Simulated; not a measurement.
Question: Charge is removed step by step from the 6p down level of neutral roentgenium, starting from [Hg] 5f14 6p(up 3, down 3) 6d10 7s1. Calculated with a radial shooting solver on a logarithmic mesh with Libxc functionals: non-relativistic Kohn-Sham, PBEsol, spin-polarised, spherical densities, point nucleus; open shells are filled with parallel spins first (spin-orbit coupling, left out, can overturn this in heavy ions); relativity is left out, which matters for an element this heavy. At the starting occupation the eigenvalue is -46.494 eV. Estimate the energy to remove one whole electron from this level, the eigenvalue at the end, and how far E(n) bends from a straight line.

Answer: Delta-SCF 52.118 eV; final eigenvalue -58.016 eV; the deviation from the straight line is -1.443 eV at 0.5 electron removed, the largest on the grid computed. Slater's transition state (half an electron removed) gives 52.050 eV. Integrating minus the eigenvalue over the occupation (Janak's theorem) gives 52.118 eV. The mean slope of the eigenvalue, de/dn, is 11.5 eV per electron.

Run times: 5 timed runs behind this took 0.29 to 0.3 s of wall time each (median 0.29 s), on one thread (processor not recorded).
